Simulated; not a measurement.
Isolated molecules relaxed with PBE0-D4/def2-TZVP; ΔE leaves out vibrations. CCSD(T)/CBS adds triple-zeta CCSD(T) − MP2 to the extrapolated MP2 energy (def2 sets, frozen cores). This one scheme is used for every species. One conformer a species, not always the lowest.

`CC[Si]N` + `CC(C)(C)N` → `CCNC(C)(C)C` + `N[SiH]`  (substitution at a C–Si bond)

| species | CCSD(T)/CBS(def2) energy (Eh) |
| --- | --- |
| `CC[Si]N` | -424.09714 |
| `CC(C)(C)N` | -213.54812 |
| `CCNC(C)(C)C` | -292.05577 |
| `N[SiH]` | -345.56329 |

(1) Work out ΔE.

Largest T1 diagnostic among the species: 0.015.

## Answers

(1) ΔE = (-292.05577) + (-345.56329) − (-424.09714) − (-213.54812) = 0.02620 Eh = +16.4 kcal/mol.

The D4 term adds −1.0 kcal/mol with B3LYP and −0.8 kcal/mol with PBE0; it sums over pairs of atoms, weighted by their polarisabilities, and B3LYP, whose exchange is more repulsive, gets the larger term. Leaving LDA and LC-ωPBE aside and taking each functional with its dispersion term where it has one, the values, not all of them listed here, spread over 2.0 kcal/mol, from ωB97X-V to r2SCAN-D4. LDA lies −2.1 kcal/mol from PBE without D4. At CCSD(T), def2-SVP lies −4.7 kcal/mol from the extrapolated value and def2-TZVPP −1.1 kcal/mol.

B3LYP here is the variant with VWN-RPA as its local correlation; programs differ in this.

Wall-clock times of runs on species here (5 to 22 atoms): LC-wPBE/def2-TZVPP single point (2 runs), 1.2 to 3.7 s each on 2 to 3 threads, plus one NVIDIA H100 GPU for one of the runs; PBE0-D4/def2-TZVP vibrational analysis (3 runs), 22 s to 5.1 min each on 2 to 4 threads. The processor was AMD EPYC 7R13 (where recorded). Some hosts and some GPUs were shared with other jobs. The program was a development build.
